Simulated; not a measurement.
`CC[N](CC)[Zr]([OH])([Cl])[N](C)C` and `CC[N](CC)[Zr]([OH])([Cl])[O]C` differ in one atom or group.

PBE0-D4/def2-TZVP geometries, multiplicity 1. Each molecule was computed in one conformer, which needn't be the lowest.

Elements past krypton have def2 core potentials.

```
                                      property  `CC[N](CC)[Zr]([OH])([Cl])[N](C)C`
size of the dipole moment (PBE/def2-TZVPP) / D                                3.29
           LUMO energy (B3LYP/def2-TZVPP) / eV                               -0.49
           HOMO–LUMO gap (PBE/def2-TZVPP) / eV                                3.92
             LUMO energy (PBE/def2-TZVPP) / eV                               -1.16
          HOMO–LUMO gap (PBE0/def2-TZVPP) / eV                                6.04
            HOMO energy (PBE0/def2-TZVPP) / eV                               -6.31
```

Q: Give the same properties after the change, and the shifts. (An estimate is asked.)

A: Computed: 
```
                                      property  `CC[N](CC)[Zr]([OH])([Cl])[O]C`  shift
size of the dipole moment (PBE/def2-TZVPP) / D                             3.49   0.20
           LUMO energy (B3LYP/def2-TZVPP) / eV                            -0.43   0.06
           HOMO–LUMO gap (PBE/def2-TZVPP) / eV                             4.12   0.20
             LUMO energy (PBE/def2-TZVPP) / eV                            -1.11   0.05
          HOMO–LUMO gap (PBE0/def2-TZVPP) / eV                             6.26   0.22
            HOMO energy (PBE0/def2-TZVPP) / eV                            -6.47  -0.16
```

With PBE0 the HOMO falls by 0.16 eV and the LUMO rises by 0.06 eV, so the gap widens by about 0.22 eV. PBE moves the HOMO by -0.15 eV and ωB97M-V by -0.16 eV. Dipoles are sizes alone; their direction can turn.

B3LYP here is the variant with VWN-RPA as its local correlation; programs differ in this.

Positive LUMOs are unbound, so they and the gaps depend on the basis.

Wall-clock times of runs on species here (24 to 28 atoms): PBE0-D4/def2-TZVPP single point (2 runs), 8.5 to 14 s each; B97M-V/def2-TZVPP single point (2 runs), 11 to 13 s each; wB97M-V/def2-TZVPP single point (2 runs), 10 to 15 s each; PBE0-D4/def2-TZVP relaxation (2 runs), 72 s to 6.3 min each. They ran on one NVIDIA H100 GPU, with 4 to 11 threads (processor not recorded). Some GPUs were shared, and the program was a development build.
